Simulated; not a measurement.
## Molecular dynamics of C$_{3}$H$_{9}$NSi

input.yaml

```yaml
crystal:
  periodic: [false, false, false]
  atoms:
    - { symbol: C, position_ang: [-1.845866, 0.493575, -0.562088] }
    - { symbol: "N", position_ang: [-0.5124, 0.19038, -0.072402] }
    - { symbol: C, position_ang: [0.390893, -0.80993, -0.713168] }
    - { symbol: C, position_ang: [1.631035, -0.661118, 0.249356] }
    - { symbol: Si, position_ang: [0.625382, 0.700624, 1.225582] }
    - { symbol: H, position_ang: [-1.832746, 0.898645, -1.597975] }
    - { symbol: H, position_ang: [-2.31655, 1.251853, 0.086464] }
    - { symbol: H, position_ang: [-2.503878, -0.402769, -0.561824] }
    - { symbol: H, position_ang: [0.635415, -0.552035, -1.766336] }
    - { symbol: H, position_ang: [-0.036724, -1.835645, -0.707425] }
    - { symbol: H, position_ang: [1.862401, -1.572059, 0.822463] }
    - { symbol: H, position_ang: [2.544275, -0.303121, -0.250144] }
    - { symbol: H, position_ang: [1.131065, 2.144931, 1.202708] }
    - { symbol: H, position_ang: [0.214699, 0.427471, 2.67369] }
basis:
  gaussian: { orbitals: "6-31G" }
hamiltonian:
  xc: revpbe
md:
  timestep: 1.0
  n_steps: 250
  ensemble: nvt_nose_hoover
  temperature: 300.0
  initial_velocities: maxwell_boltzmann
  seed: 597813
  masses: [{ species: H, mass: 3.016 }]
scf:
  lower_state_search: "off"
```

Run as:

```bash
$ dft run input.yaml --threads 1 --pin off --max-ram 2048MiB --backend cpu --events-out ev --progress --plain --runs-dir out
```

It starts from a relaxed structure.

Output, in part (one step line in 9, the closing report, with atoms numbered from 0):

```
md step     0: t =     0.00 fs  T =   300.0 K  F+E_penalty+E_count = -12619.25936316 eV  E_kin = 0.465336 eV  conserved = -12618.79402716 eV  (15 SCF iters)
md step     9: t =     9.00 fs  T =   101.8 K  F+E_penalty+E_count = -12618.94905318 eV  E_kin = 0.157894 eV  conserved = -12618.79154892 eV  (19 SCF iters)
md step    18: t =    18.00 fs  T =   207.3 K  F+E_penalty+E_count = -12619.11140015 eV  E_kin = 0.321470 eV  conserved = -12618.79310864 eV  (19 SCF iters)
md step    27: t =    27.00 fs  T =   158.4 K  F+E_penalty+E_count = -12619.03036304 eV  E_kin = 0.245702 eV  conserved = -12618.79214264 eV  (20 SCF iters)
md step    36: t =    36.00 fs  T =   180.1 K  F+E_penalty+E_count = -12619.05700265 eV  E_kin = 0.279297 eV  conserved = -12618.79230109 eV  (20 SCF iters)
md step    45: t =    45.00 fs  T =   133.3 K  F+E_penalty+E_count = -12618.97565764 eV  E_kin = 0.206805 eV  conserved = -12618.79157027 eV  (19 SCF iters)
md step    54: t =    54.00 fs  T =   166.0 K  F+E_penalty+E_count = -12619.01661475 eV  E_kin = 0.257460 eV  conserved = -12618.79193270 eV  (19 SCF iters)
md step    63: t =    63.00 fs  T =   144.4 K  F+E_penalty+E_count = -12618.96958872 eV  E_kin = 0.224007 eV  conserved = -12618.79110271 eV  (19 SCF iters)
md step    72: t =    72.00 fs  T =   181.4 K  F+E_penalty+E_count = -12619.01116265 eV  E_kin = 0.281389 eV  conserved = -12618.79142530 eV  (20 SCF iters)
md step    81: t =    81.00 fs  T =   114.8 K  F+E_penalty+E_count = -12618.89036620 eV  E_kin = 0.178109 eV  conserved = -12618.79070374 eV  (19 SCF iters)
md step    90: t =    90.00 fs  T =   171.0 K  F+E_penalty+E_count = -12618.96385170 eV  E_kin = 0.265217 eV  conserved = -12618.79090090 eV  (19 SCF iters)
md step    99: t =    99.00 fs  T =   150.9 K  F+E_penalty+E_count = -12618.90973764 eV  E_kin = 0.234092 eV  conserved = -12618.79022996 eV  (20 SCF iters)
md step   108: t =   108.00 fs  T =   187.8 K  F+E_penalty+E_count = -12618.95121340 eV  E_kin = 0.291302 eV  conserved = -12618.79128035 eV  (19 SCF iters)
md step   117: t =   117.00 fs  T =   147.3 K  F+E_penalty+E_count = -12618.87155813 eV  E_kin = 0.228431 eV  conserved = -12618.79027171 eV  (21 SCF iters)
md step   126: t =   126.00 fs  T =   196.4 K  F+E_penalty+E_count = -12618.93101281 eV  E_kin = 0.304619 eV  conserved = -12618.79076854 eV  (19 SCF iters)
md step   135: t =   135.00 fs  T =   236.7 K  F+E_penalty+E_count = -12618.97931364 eV  E_kin = 0.367137 eV  conserved = -12618.79113942 eV  (19 SCF iters)
md step   144: t =   144.00 fs  T =   208.8 K  F+E_penalty+E_count = -12618.91990799 eV  E_kin = 0.323926 eV  conserved = -12618.79084611 eV  (20 SCF iters)
md step   153: t =   153.00 fs  T =   224.9 K  F+E_penalty+E_count = -12618.93355590 eV  E_kin = 0.348865 eV  conserved = -12618.79132073 eV  (19 SCF iters)
md step   162: t =   162.00 fs  T =   248.1 K  F+E_penalty+E_count = -12618.95761967 eV  E_kin = 0.384883 eV  conserved = -12618.79133609 eV  (18 SCF iters)
md step   171: t =   171.00 fs  T =   287.1 K  F+E_penalty+E_count = -12619.00430628 eV  E_kin = 0.445400 eV  conserved = -12618.79157015 eV  (20 SCF iters)
md step   180: t =   180.00 fs  T =   189.4 K  F+E_penalty+E_count = -12618.84214089 eV  E_kin = 0.293742 eV  conserved = -12618.79092838 eV  (20 SCF iters)
md step   189: t =   189.00 fs  T =   295.3 K  F+E_penalty+E_count = -12618.99579726 eV  E_kin = 0.457978 eV  conserved = -12618.79220228 eV  (20 SCF iters)
md step   198: t =   198.00 fs  T =   291.3 K  F+E_penalty+E_count = -12618.97725340 eV  E_kin = 0.451764 eV  conserved = -12618.79183689 eV  (18 SCF iters)
md step   207: t =   207.00 fs  T =   230.2 K  F+E_penalty+E_count = -12618.86836320 eV  E_kin = 0.357024 eV  conserved = -12618.79125586 eV  (19 SCF iters)
md step   216: t =   216.00 fs  T =   311.1 K  F+E_penalty+E_count = -12618.98403982 eV  E_kin = 0.482563 eV  conserved = -12618.79206248 eV  (20 SCF iters)
md step   225: t =   225.00 fs  T =   237.6 K  F+E_penalty+E_count = -12618.85512309 eV  E_kin = 0.368584 eV  conserved = -12618.79131499 eV  (19 SCF iters)
md step   234: t =   234.00 fs  T =   314.3 K  F+E_penalty+E_count = -12618.96103256 eV  E_kin = 0.487587 eV  conserved = -12618.79193950 eV  (19 SCF iters)
md step   243: t =   243.00 fs  T =   231.8 K  F+E_penalty+E_count = -12618.81852806 eV  E_kin = 0.359586 eV  conserved = -12618.79159574 eV  (18 SCF iters)
md step   250: t =   250.00 fs  T =   166.5 K  F+E_penalty+E_count = -12618.70507031 eV  E_kin = 0.258239 eV  conserved = -12618.78838126 eV  (19 SCF iters)
Total energy: -12618.70510979 eV, -463.7288595193 hartree
Atom 0 at    -1.798081     0.628500    -0.630800 Å, force     0.093518    -1.982184     0.313775 eV/Å
Atom 1 at    -0.541079     0.124065    -0.086580 Å, force     0.938860     0.822890     1.724569 eV/Å
Atom 2 at     0.361489    -0.922534    -0.592281 Å, force    -0.944764    -1.059341    -1.460190 eV/Å
Atom 3 at     1.700876    -0.572586     0.207400 Å, force    -2.426176    -0.495585     0.060172 eV/Å
Atom 4 at     0.619649     0.652580     1.258924 Å, force    -1.402813    -1.090487    -0.011758 eV/Å
Atom 5 at    -1.711859     0.859960    -1.702853 Å, force     0.089326     0.783563    -0.182645 eV/Å
Atom 6 at    -2.101895     1.429987     0.047915 Å, force    -0.323182     0.483259    -0.448420 eV/Å
Atom 7 at    -2.596519    -0.171787    -0.615459 Å, force     0.144749     0.354608     0.254905 eV/Å
Atom 8 at     0.490961    -0.732828    -1.706135 Å, force     0.121856    -0.667325     0.482637 eV/Å
Atom 9 at    -0.083555    -2.011168    -0.452242 Å, force     0.993523     1.466251    -0.124698 eV/Å
Atom 10 at     2.222998    -1.444992     0.554186 Å, force     0.550149    -0.366458     0.566591 eV/Å
Atom 11 at     2.250060     0.041723    -0.447415 Å, force     1.543473     0.775005    -1.004138 eV/Å
Atom 12 at     0.855505     2.105347     1.223768 Å, force     0.402980     0.901681     0.094822 eV/Å
Atom 13 at     0.207498     0.294932     2.714530 Å, force     0.218502     0.074122    -0.265623 eV/Å
Dipole moment:     0.107556     0.042124    -0.068354 e Å
```

All steps were run. The conserved energy stayed within 0.43 meV per atom of its start (net change 0.4 meV per atom), so the integration is sound. The mean temperature of the second half is 23 % below the set value. A run of 0.25 ps of so small a system gives no equilibrium averages. Limits of this set-up: no polarisation functions.

The same pairs are bonded in the first frame and the last. Pairs count as bonded within 1.25 times the sum of covalent radii (0.12 Å more for H–H).

Last frame:

```xyz
14
Properties=species:S:1:pos:R:3
C -1.798 0.628 -0.631
N -0.541 0.124 -0.087
C 0.361 -0.922 -0.592
C 1.701 -0.573 0.207
Si 0.620 0.653 1.259
H -1.712 0.860 -1.703
H -2.102 1.430 0.048
H -2.596 -0.172 -0.616
H 0.491 -0.733 -1.706
H -0.084 -2.011 -0.452
H 2.223 -1.445 0.554
H 2.250 0.042 -0.447
H 0.856 2.105 1.224
H 0.207 0.295 2.715
```

Time of the run: 7.1 min on 1 CPU thread of a shared host.
